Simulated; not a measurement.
input.yaml

```yaml
crystal:
  periodic: [false, false, false]
  atoms:
    - { symbol: Ge, position_ang: [0.0, 0.0, 0.0] }
    - { symbol: C, position_ang: [0.0, 0.0, 2.31] }
    - { symbol: H, position_ang: [-0.9996, -0.3092, 2.6805] }
    - { symbol: H, position_ang: [0.7676, -0.7111, 2.6805] }
    - { symbol: H, position_ang: [0.232, 1.0203, 2.6805] }
    - { symbol: H, position_ang: [1.4616, 0.0, -0.5162] }
    - { symbol: H, position_ang: [-0.73, 1.2648, -0.5162] }
    - { symbol: H, position_ang: [-0.73, -1.2648, -0.5162] }
    - { symbol: Cl, position_ang: [0.9377, -2.1999, 0.7946] }
    - { symbol: H, position_ang: [0.5165, -1.2117, 2.008] }
basis:
  gaussian: { orbitals: def2-TZVP }
hamiltonian:
  xc: hf
relax:
  f_tol: 0.15
  max_steps: 25
  restrain:
    - { distance: [0, 8], at: 3.42, k: 30.0 }
    - { distance: [9, 1], at: 2.31, k: 30.0 }
    - { distance: [0, 1], at: 1.96, k: 30.0 }
    - { distance: [9, 8], at: 1.37, k: 30.0 }
```

Command:

```bash
$ dft run input.yaml --threads 4 --pin off --max-ram 5120MiB --backend cpu --events-out ev --progress --plain --runs-dir out
```

Hardware: 4 threads of Arm Neoverse V1 (shared host).

Q: Roughly how long does this run take, and how much memory?

A: 17 s, with a peak of 0.4 GiB, for 10 ionic steps.
